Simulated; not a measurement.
All-electron atom: Ds0.5+ in [Rn] 5f14 6d8 7s1.5 (fractional occupations, a model configuration). Method: Dirac Kohn-Sham, PBE, spin-unpolarised, spherical densities, point nucleus; open shells are shared between the two j in proportion to 2j + 1; computed with a radial shooting solver on a logarithmic mesh with Libxc functionals.

Radial electron density D(r) = 4 pi r^2 rho(r):

| r (bohr) | D(r) (e/bohr) |
|---|---|
| 0.002538 | 149.1 |
| 0.002955 | 162.9 |
| 0.003468 | 175.9 |
| 0.004037 | 186.2 |
| 0.0047 | 193.4 |
| 0.005515 | 196.9 |
| 0.006421 | 196.1 |
| 0.007535 | 191.0 |
| 0.008772 | 183.1 |
| 0.01029 | 173.9 |
| 0.01198 | 166.8 |
| 0.01395 | 164.3 |
| 0.01637 | 168.9 |
| 0.01906 | 180.5 |
| 0.02237 | 197.7 |
| 0.02604 | 213.2 |
| 0.03056 | 221.9 |
| 0.03557 | 218.6 |
| 0.04141 | 205.3 |
| 0.0486 | 189.3 |
| 0.05657 | 183.5 |
| 0.06639 | 193.9 |
| 0.07729 | 213.2 |
| 0.0907 | 225.2 |
| 0.1056 | 214.3 |
| 0.1229 | 185.5 |
| 0.1442 | 158.9 |
| 0.1679 | 156.2 |
| 0.1971 | 170.4 |
| 0.2294 | 173.2 |
| 0.2692 | 147.0 |
| 0.3134 | 107.2 |
| 0.3649 | 78.16 |
| 0.4282 | 69.74 |
| 0.4985 | 71.02 |
| 0.585 | 66.59 |
| 0.681 | 54.71 |
| 0.7991 | 40.53 |
| 0.9303 | 29.87 |
| 1.083 | 22.22 |
| 1.271 | 16.21 |
| 1.48 | 11.77 |
| 1.736 | 8.180 |
| 2.021 | 5.612 |
| 2.372 | 3.574 |
| 2.762 | 2.141 |
| 3.215 | 1.145 |
| 3.773 | 0.5094 |
| 4.392 | 0.2001 |
| 5.154 | 0.06082 |
| 6 | 0.01548 |
| 7.041 | 0.002738 |
| 8.197 | 0.0003866 |

D(r) has 5 maxima, at r = 0.00579, 0.0315, 0.0914, 0.217, 0.498 bohr, and minima at 0.0137, 0.0557, 0.158, 0.428 bohr, inside which lie 2.22, 10.57, 30.24, 63.51 electrons.

Run time: the run behind this needed 0.31 s of wall time on one thread (processor not recorded).
